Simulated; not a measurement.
Program: an electronic-structure code.

Input file:

```yaml
accuracy: low
crystal:
  lattice:
    - [8.608753, 0.0, 0.0]
    - [0.0, 8.608753, 0.0]
    - [0.0, 0.0, 8.608753]
  atoms:
    - { symbol: "N", position: [0.32921313, 1.01686364, -0.06163264] }
    - { symbol: "N", position: [0.23988778, 0.93172948, -0.08797013] }
    - { symbol: "N", position: [0.4797635, 0.48793614, 0.00737664] }
    - { symbol: "N", position: [0.46581934, 0.6104313, 0.03832137] }
    - { symbol: C, position: [0.59962387, 0.62588382, 0.53568213] }
    - { symbol: C, position: [0.62640788, 0.73307094, 0.41133771] }
    - { symbol: "N", position: [0.62890885, 0.82170927, 0.31030202] }
    - { symbol: H, position: [0.58029898, 0.50365914, 0.49700748] }
    - { symbol: H, position: [0.68859366, 0.64806435, 0.62301422] }
    - { symbol: H, position: [0.48553037, 0.65647849, 0.58834999] }
    - { symbol: C, position: [0.55825552, 0.20282605, 0.2322642] }
    - { symbol: C, position: [0.68785726, 0.24921403, 0.33984611] }
    - { symbol: "N", position: [0.77565169, 0.31253121, 0.42466657] }
    - { symbol: H, position: [0.4476876, 0.25694034, 0.2767923] }
    - { symbol: H, position: [0.59350811, 0.26580635, 0.12002741] }
    - { symbol: H, position: [0.5444554, 0.07887588, 0.19989145] }
    - { symbol: C, position: [0.90294826, 0.63383716, 1.11077738] }
    - { symbol: C, position: [1.0514317, 0.65095043, 1.18998056] }
    - { symbol: "N", position: [1.17388588, 0.64836421, 1.24982911] }
    - { symbol: H, position: [0.80573609, 0.71132883, 1.15261113] }
    - { symbol: H, position: [0.91176668, 0.65092586, 0.98436239] }
    - { symbol: H, position: [0.86246579, 0.51664743, 1.1314259] }
    - { symbol: C, position: [0.05487869, 1.0549658, 0.38459441] }
    - { symbol: C, position: [-0.00074377, 0.9511466, 0.51310934] }
    - { symbol: "N", position: [-0.06704239, 0.87476333, 0.60421339] }
    - { symbol: H, position: [0.07589833, 0.98910618, 0.28193103] }
    - { symbol: H, position: [-0.02254079, 1.15206427, 0.35464119] }
    - { symbol: H, position: [0.17665148, 1.08201032, 0.41719854] }
    - { symbol: C, position: [0.73504217, 0.20063967, 0.80140523] }
    - { symbol: C, position: [0.84701485, 0.25590724, 0.90591901] }
    - { symbol: "N", position: [0.93145156, 0.31035324, 0.99277063] }
    - { symbol: H, position: [0.64493668, 0.28437049, 0.77576729] }
    - { symbol: H, position: [0.80061911, 0.1764604, 0.69474572] }
    - { symbol: H, position: [0.6803893, 0.10310098, 0.84725057] }
    - { symbol: C, position: [0.14609074, 0.43169764, 0.6742478] }
    - { symbol: C, position: [0.26469158, 0.34218035, 0.59660125] }
    - { symbol: "N", position: [0.35528447, 0.24871339, 0.55218266] }
    - { symbol: H, position: [0.1431125, 0.40351438, 0.79773617] }
    - { symbol: H, position: [0.16979214, 0.55293627, 0.64699311] }
    - { symbol: H, position: [0.02879574, 0.39745745, 0.62003194] }
basis:
  ecutwfc: 420.0
kpoints:
  mp_grid: { grid: [1, 1, 1] }
hamiltonian:
  xc: pbe
scf:
  occupations: { method: fermi_dirac, width: 0.05 }
  lower_state_search: "off"
  max_iter: 72
md:
  timestep: 0.5
  n_steps: 25
  ensemble: NVE
  temperature: 400.0
  initial_velocities: maxwell_boltzmann
  seed: 714380
  friction: 0.02
  masses: [{ species: H, mass: 2.014 }]
```

Command:

```bash
$ dft run input.yaml --threads 1 --pin off --max-ram 3072MiB --backend cpu --events-out ev --progress --plain --runs-dir out
```

Q: What happens when this is run?

A: The program refused the input.

```
Error: YAML parse error: error: line 61 column 13: unknown variant `NVE`, expected one of nve, nve_milne, nvt_langevin, nvt_nose_hoover, npt_langevin
  --> <input>:61:13
   |
59 |   timestep: 0.5
60 |   n_steps: 25
61 |   ensemble: NVE
   |             ^ unknown variant `NVE`, expected one of nve, nve_milne, nvt_langevin, nvt_nose_hoover, npt_langevin
62 |   temperature: 400.0
63 |   initial_velocities: maxwell_boltzmann
```

Cost: the PBE dynamics run behind this (40 atoms in its input) lasted 0.02 s of wall time on one thread of Arm Neoverse V1. The host was shared, so the time is rough. The program was a development build.
